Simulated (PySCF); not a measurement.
Screening by computed properties: pick the candidate that meets the target.

All species are isolated and taken at one optimised geometry, non-relativistic unless stated; the electronic structure was computed with PySCF and density fitting.

Dipoles, sizes and rotational constants follow the conformer. The torsions of the flexible species, by atom-mapped SMILES:
- `[CH3:1]/[C:2]([CH:3][Cl:4])=[CH:5]\[Cl:6]`: C1–C2–C3–Cl4 180°
- `[CH:1]#[C:2][C@H:3]([SiH3:4])[CH2:5][CH2:6][SiH2:7]`: C2–C3–C5–C6 -65°, C3–C5–C6–Si7 -63°
- `[CH2:1][O:2][SiH2:3]/[CH:4]=[N:5]/[CH3:6]`: C1–O2–Si3–C4 180°, O2–Si3–C4–N5 180°
- `[CH2:1]=[CH:2][CH2:3][O:4][SiH:5][NH2:6]`: C1–C2–C3–O4 -1°, C2–C3–O4–Si5 161°, C3–O4–Si5–N6 -51°, H–N6–Si5–O4 -43°, H–N6–Si5–O4 180°
- `[CH2:1]/[CH:2]=[CH:3]\[CH:4]1[SiH2:5][CH2:6][SiH2:7]1`: C2–C3–C4–Si5 54°

Task: Wanted: smallest rotational constant above 1.3 GHz (GFN2-xTB) and isotropic g value below 2.0035 (unrestricted B3LYP/pcH-1, mean-field spin–orbit), at GFN2-xTB geometries. Which candidate meets both?
A. `C(C[C@H](C#C)[SiH3])[SiH2]` [radical]
B. `[CH2]O[SiH2]/C=N/C` [radical]
C. `C1[SiH2]C([SiH2]1)/C=C\[CH2]` [radical]
D. `C/C([CH]Cl)=C\Cl` [radical]
E. `C=CCO[SiH]N` [radical]

Result: E. Computed values:
```
                               species  smallest rotational constant  isotropic g value
  C(C[C@H](C#C)[SiH3])[SiH2] [radical]                     0.815 GHz            2.00381
            C/C([CH]Cl)=C\Cl [radical]                     0.921 GHz            2.00654
          [CH2]O[SiH2]/C=N/C [radical]                     1.060 GHz            2.00321
C1[SiH2]C([SiH2]1)/C=C\[CH2] [radical]                     1.276 GHz            2.00279
                 C=CCO[SiH]N [radical]                     1.332 GHz            2.00200
```

Timing: 5 timed runs behind this (inputs of 11 to 18 atoms) needed 53 s to 2.1 min of wall time each (median 59 s), on one thread of Arm Neoverse V1 or Arm Neoverse V2. The hosts were shared, so the times are rough.
